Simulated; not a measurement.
Redistribution: C2H3I + C3H8S → C2H4S + C3H7I

Species: C2H3I (vinyl iodide) `C=CI`, singlet; C3H8S (2-propanethiol) `CC(C)S`, singlet; C2H4S `C=CS`, singlet; C3H7I (2-iodopropane) `CC(C)I`, singlet. The partners trade I for SH; both sit on C, so the bond types are kept.

Shapes, held fixed at every level: PBE0-D4/def2-TZVP. Flexible molecules stand in one conformer, not always the lowest. Programs: an electronic-structure code. Electronic energies: no zero-point or thermal term.

```csv
level,kind,ΔE (kJ/mol),less CCSD(T)/def2-TZVPP
r2SCAN-D4/def2-TZVPP,meta-GGA,-18.4,-5.7
B3LYP-D4/def2-TZVPP,global hybrid,-16.6,-3.9
PBE0-D4/def2-TZVPP,global hybrid,-16.2,-3.5
wB97M-V/def2-TZVPP,range-separated hybrid,-12.8,-0.1
wB97X-V/def2-TZVPP,range-separated hybrid,-12.4,+0.3
B2PLYP/def2-TZVPP,double hybrid,-15.3,-2.6
CCSD(T)/def2-TZVPP,coupled cluster or CI,-12.7,0.0
```

The highest level, CCSD(T)/def2-TZVPP, gives ΔE = -12.7 kJ/mol; the levels span -18.4 to -12.4. The column of differences is taken from that level and isn't an error. No measured value is set beside it here. For atoms past krypton def2 sets carry core potentials with scalar relativity. Outer-core shells of I are correlated in most correlated rows, in sets that cover them unevenly.

Cost: 31 timed runs behind this (inputs of 6 to 12 atoms) took 1.2 s to 2.6 min of wall time each (median 3.6 s), on 2 to 4 threads of various AMD EPYC and Arm Neoverse processors (where recorded). Some hosts were shared, so the times are rough. The program was a development build.
